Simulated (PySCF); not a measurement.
## A series of related compounds

GIAO PBE0/pcSseg-1 with x2c-TZVPall-2c (s decontracted) on the heavy atoms, X2C, PBE0-D3(BJ)/def2-SVP geometries, gas phase, PySCF. M is the heaviest atom of each compound, L the lightest kind of atom bonded to it; the spin change is spin–orbit less spin-free X2C; one conformer each, equivalent atoms averaged; a dash stands where the basis or a missing run makes a value unusable.

Known, with spin–orbit coupling:
```csv
compound,M,"σ(M), ppm","δ(M), ppm (reference)",L,"σ(L), ppm","spin change at L, ppm","size of Vzz(M), au","ρ(M) less the first compound's, bohr⁻³"
WCp(NO)2Cl,W,6959,1421 (W(CO)6),C,78.8,+0.7,1.96,–
```

Fill in the table for: WCp(NO)2F.

## Answers


```
 compound  M  σ(M), ppm  δ(M), ppm (reference)  L  σ(L), ppm  spin change at L, ppm  size of Vzz(M), au  ρ(M) less the first compound's, bohr⁻³
WCp(NO)2F  W       6960          1420 (W(CO)6)  C       78.5                   +0.8                2.25                                    +0.2
```

Run times: 4 timed runs behind this (inputs of 16 atoms) needed 4.3 to 22 min of wall time each, on one thread of Arm Neoverse V2. The hosts were shared with other jobs, which can slow a run.
